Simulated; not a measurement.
Minus the highest occupied eigenvalue as an estimate of the ionisation energy, Cm60+ to Cm79+. The LB94 potential has the -1/r tail that LDA and GGA lack but no energy functional. Calculated with a radial shooting solver on a logarithmic mesh with Libxc functionals: scalar-relativistic Kohn-Sham, LB94 model potential, spin-polarised, spherical densities, finite nucleus; open shells are filled with parallel spins first (spin-orbit coupling, left out, can overturn this in heavy ions); Fermi nuclear charge, rms radius 5.8153 fm.

species      configuration     HOMO  -e(HOMO) (eV)  <r> (bohr)  IE, NIST (eV)    kind
Cm60+                 [Kr]       4p         4186.3       0.287           4078  theory
Cm61+    [Ar] 3d10 4s2 4p5  4p down         4267.5       0.286           4156  theory
Cm62+    [Ar] 3d10 4s2 4p4  4p down         4349.3       0.284           4239  theory
Cm63+    [Ar] 3d10 4s2 4p3    4p up         4438.4       0.284           4317  theory
Cm64+    [Ar] 3d10 4s2 4p2    4p up         4521.0       0.282           4791  theory
Cm65+    [Ar] 3d10 4s2 4p1    4p up         4604.2       0.281           4880  theory
Cm66+        [Ar] 3d10 4s2       4s         5159.1       0.267           5110  theory
Cm67+        [Ar] 3d10 4s1    4s up         5249.5       0.266           5200  theory
Cm68+            [Ar] 3d10       3d         8345.1       0.127           8270  theory
Cm69+             [Ar] 3d9  3d down         8525.0       0.126           8440  theory
Cm70+             [Ar] 3d8  3d down         8706.1       0.125           8620  theory
Cm71+             [Ar] 3d7  3d down         8888.2       0.125           8820  theory
Cm72+             [Ar] 3d6  3d down         9071.2       0.124           9000  theory
Cm73+             [Ar] 3d5    3d up         9293.6       0.123           9180  theory
Cm74+             [Ar] 3d4    3d up         9481.7       0.122           9630  theory
Cm75+             [Ar] 3d3    3d up         9671.0       0.122           9820  theory
Cm76+             [Ar] 3d2    3d up         9861.2       0.121          10020  theory
Cm77+             [Ar] 3d1    3d up        10052.3       0.120          10220  theory
Cm78+                 [Ar]       3p        11082.0       0.134          10760  theory
Cm79+         [Ne] 3s2 3p5  3p down        11254.8       0.134          10920  theory

Reference values: NIST Atomic Spectra Database (exp. = measured, semi-emp. = semi-empirical, theory = theoretical value adopted there). Open shells are spherical and high-spin; term and fine-structure splittings are not resolved. Spin-orbit splitting is averaged out at the scalar-relativistic level.

Run times: 20 timed runs behind this needed 0.11 to 0.16 s of wall time each (median 0.13 s), on one thread (processor not recorded).
